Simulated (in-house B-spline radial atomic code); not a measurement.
Configurations of the plutonium ion Pu⁸⁺, with energies counted from [Xe] 4f14 5d10 5f3 6s2 6p3. Computed with a B-spline radial code for spherical atoms: Dirac-Hartree-Fock, average of configuration, Fermi nucleus of rms radius 5.8948 fm. Energies include first-order Breit, QED and recoil terms.

Occupations are held fixed; configurations that lie above the ionisation limit could autoionise.

```
                 configuration  E - E(ref) (eV)  highest orbital  its <r> (bohr)
[Xe] 4f14 5d10 5f3 5g1 6s2 6p2           76.644            5g7/2           2.675
[Xe] 4f14 5d10 5f2 6s2 6p3 6g1           78.638            6g7/2           4.291
[Xe] 4f14 5d10 5f3 6s2 6p2 9s1           90.883            9s1/2           5.748
 [Xe] 4f14 5d9 5f3 6s2 6p3 6g1           194.63            6g7/2           4.257
 [Xe] 4f14 5d9 5f3 6s2 6p3 9g1           213.13            9g7/2           11.39
```

Task: Order these further configurations by energy, lowest first.
A. [Xe] 4f14 5d10 5f2 6s2 6p3 8g1
B. [Xe] 4f14 5d9 5f3 5g1 6s2 6p3
C. [Xe] 4f14 5d10 5f2 6s2 6p3 7d1
D. [Xe] 4f14 5d10 5f4 6s2 6p2
E. [Xe] 4f14 5d10 5f2 6s2 6p3 10g1

Result: D (14.475 eV), C (60.378 eV), A (93.106 eV), E (99.855 eV), B (180.75 eV).

Timing: 11 timed runs behind this took 1 to 2 s of wall time each (median 1.3 s), on one thread (processor not recorded).
